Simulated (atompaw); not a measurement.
# Scattering properties, PAW (atompaw) potential for fermium (Fm)

fermium, PAW, made with atompaw 4.2.0.5 (PBE, scalar-relativistic). Core [Xe] 4f14 5d10, reference 5f12 6s2 6p6 6d0 7s2 7p0. Waves: 6s (bound): rc 2.30 bohr; 7s (bound): rc 3.00 bohr; 6p (bound): rc 2.55 bohr; 7p (bound, empty): rc 2.90 bohr; 6d (bound, empty): rc 3.00 bohr; 6d channel at 1.35 Ry: rc 3.00 bohr; 5f (bound): rc 1.35 bohr; 5f channel at 0.25 Ry: rc 1.35 bohr. Local part: troulliermartins scheme with l = 4 at 1 Ry, radius 2.00 bohr. Core correction: smooth core density matched at 2.45 bohr. Augmentation charge: sinc compensation charge, radius 2.15 bohr; PAW radius 3.00 bohr; waves and projectors: custom polynom2 7 10 vanderbiltortho.

The phase is arctan(r·u′/u) with u = r·R(r), unwrapped; energies in Ry, scanned from -6 to 5 Ry. A pole is an energy at which the radial function vanishes at the test radius. The pseudo phase is shifted by a multiple of π to meet the all-electron one at the reference energy, and phase errors are pseudo minus all-electron; the curves can meet again beyond the range given. Levels narrower than the energy grid can be missing from the lists of poles.

```csv
channel,radius (bohr),reference energy (Ry),"poles, all-electron","poles, pseudo",unbroken range about the reference energy with phases within 0.05 rad,phase error 1 Ry above the reference energy (rad)
s,3.01,-0.30,"-4.40, 1.83","-4.40, 1.98",below -0.1,+0.039
p,3.01,-0.06,"-1.70, 3.71","-1.70, 1.64, 4.24",below 0.6,-0.314
d,3.01,-0.04,0.89,"0.89, 3.73",below 2.5,-0.000
f,3.01,-0.37,"-0.32, 3.79","-0.32, 3.82",the whole range,+0.000
```

Phases in the p channel:

```json
{"E (Ry)": "-6.00", "all-electron": "1.427", "pseudo": "1.425"}
{"E (Ry)": "-5.76", "all-electron": "1.424", "pseudo": "1.422"}
{"E (Ry)": "-5.52", "all-electron": "1.420", "pseudo": "1.418"}
{"E (Ry)": "-5.28", "all-electron": "1.416", "pseudo": "1.414"}
{"E (Ry)": "-5.04", "all-electron": "1.412", "pseudo": "1.410"}
{"E (Ry)": "-4.80", "all-electron": "1.407", "pseudo": "1.405"}
{"E (Ry)": "-4.56", "all-electron": "1.402", "pseudo": "1.399"}
{"E (Ry)": "-4.32", "all-electron": "1.396", "pseudo": "1.393"}
{"E (Ry)": "-4.08", "all-electron": "1.389", "pseudo": "1.386"}
{"E (Ry)": "-3.84", "all-electron": "1.381", "pseudo": "1.378"}
{"E (Ry)": "-3.60", "all-electron": "1.372", "pseudo": "1.369"}
{"E (Ry)": "-3.36", "all-electron": "1.361", "pseudo": "1.358"}
{"E (Ry)": "-3.12", "all-electron": "1.348", "pseudo": "1.344"}
{"E (Ry)": "-2.88", "all-electron": "1.330", "pseudo": "1.326"}
{"E (Ry)": "-2.64", "all-electron": "1.303", "pseudo": "1.299"}
{"E (Ry)": "-2.40", "all-electron": "1.256", "pseudo": "1.251"}
{"E (Ry)": "-2.16", "all-electron": "1.129", "pseudo": "1.123"}
{"E (Ry)": "-1.92", "all-electron": "-0.401", "pseudo": "-0.409"}
{"E (Ry)": "-1.68", "all-electron": "-1.589", "pseudo": "-1.590"}
{"E (Ry)": "-1.44", "all-electron": "-1.708", "pseudo": "-1.710"}
{"E (Ry)": "-1.20", "all-electron": "-1.762", "pseudo": "-1.764"}
{"E (Ry)": "-0.96", "all-electron": "-1.802", "pseudo": "-1.804"}
{"E (Ry)": "-0.72", "all-electron": "-1.841", "pseudo": "-1.843"}
{"E (Ry)": "-0.48", "all-electron": "-1.884", "pseudo": "-1.885"}
{"E (Ry)": "-0.24", "all-electron": "-1.938", "pseudo": "-1.938"}
{"E (Ry)": "0.00", "all-electron": "-2.009", "pseudo": "-2.009"}
{"E (Ry)": "0.24", "all-electron": "-2.115", "pseudo": "-2.118"}
{"E (Ry)": "0.48", "all-electron": "-2.288", "pseudo": "-2.309"}
{"E (Ry)": "0.72", "all-electron": "-2.599", "pseudo": "-2.703"}
{"E (Ry)": "0.96", "all-electron": "-3.133", "pseudo": "-3.469"}
{"E (Ry)": "1.20", "all-electron": "-3.723", "pseudo": "-4.152"}
{"E (Ry)": "1.44", "all-electron": "-4.098", "pseudo": "-4.506"}
{"E (Ry)": "1.68", "all-electron": "-4.304", "pseudo": "-4.749"}
{"E (Ry)": "1.92", "all-electron": "-4.425", "pseudo": "-5.069"}
{"E (Ry)": "2.16", "all-electron": "-4.504", "pseudo": "-5.992"}
{"E (Ry)": "2.40", "all-electron": "-4.560", "pseudo": "-7.132"}
{"E (Ry)": "2.64", "all-electron": "-4.601", "pseudo": "-7.466"}
{"E (Ry)": "2.88", "all-electron": "-4.634", "pseudo": "-7.603"}
{"E (Ry)": "3.12", "all-electron": "-4.661", "pseudo": "-7.681"}
{"E (Ry)": "3.36", "all-electron": "-4.684", "pseudo": "-7.733"}
{"E (Ry)": "3.60", "all-electron": "-4.704", "pseudo": "-7.774"}
{"E (Ry)": "3.84", "all-electron": "-4.723", "pseudo": "-7.806"}
{"E (Ry)": "4.08", "all-electron": "-4.740", "pseudo": "-7.835"}
{"E (Ry)": "4.32", "all-electron": "-4.757", "pseudo": "-7.862"}
{"E (Ry)": "4.56", "all-electron": "-4.774", "pseudo": "-7.889"}
{"E (Ry)": "4.80", "all-electron": "-4.791", "pseudo": "-7.917"}
```

Time and hardware: the atompaw run behind this needed 42 s of wall time on one thread (processor not recorded).
